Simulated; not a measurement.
C2H5F2Ga (`C[CH2][Ga]([F])[F]`), relaxed with RKS PBE0-D4/def2-TZVP from a GFN2-xTB geometry. The force threshold is 0.005 eV/Å; the program also tests the step.

Total charge 0; spin multiplicity 1.

Start:

```xyz
10

C    -1.018   -0.821   -0.265
C     0.401   -0.611    0.224
Ga    0.894    1.393    0.150
F    -0.200    2.589   -0.542
F     2.381    2.141    0.733
H    -1.255   -1.885   -0.254
H    -1.140   -0.452   -1.283
H    -1.733   -0.301    0.371
H     0.538   -0.922    1.260
H     1.133   -1.133   -0.394
```

(1) How much energy does the relaxation release, and in how many steps? (Estimate.)

(2) Which bonds change most? (Estimate.)

(3) Give the relaxed structure. (An estimate is asked.)

Answers

(1) The calculation gave: 9.72 kJ/mol, in 13 steps, 1 of them rejected.

(2) The program gave: C2–Ga3 from 2.065 to 1.948 Å; Ga3–F5 from 1.763 to 1.749 Å; Ga3–F4 from 1.762 to 1.750 Å; C1–C2 from 1.516 to 1.524 Å.

(3) The calculation gave: 
```xyz
10

C    -1.016   -0.834   -0.279
C     0.390   -0.525    0.221
Ga    0.873    1.362    0.153
F    -0.184    2.629   -0.428
F     2.410    2.026    0.658
H    -1.220   -1.906   -0.214
H    -1.152   -0.535   -1.320
H    -1.779   -0.317    0.305
H     0.527   -0.841    1.260
H     1.150   -1.059   -0.356
```

Wall-clock times of runs on this molecule (10 atoms): PBE0-D4/def2-TZVP relaxation, 52 s; PBE0-D4/def2-TZVP vibrational analysis, 2.6 min. They ran on 4 threads of Arm Neoverse V1. The hosts were shared, and the program was a development build.
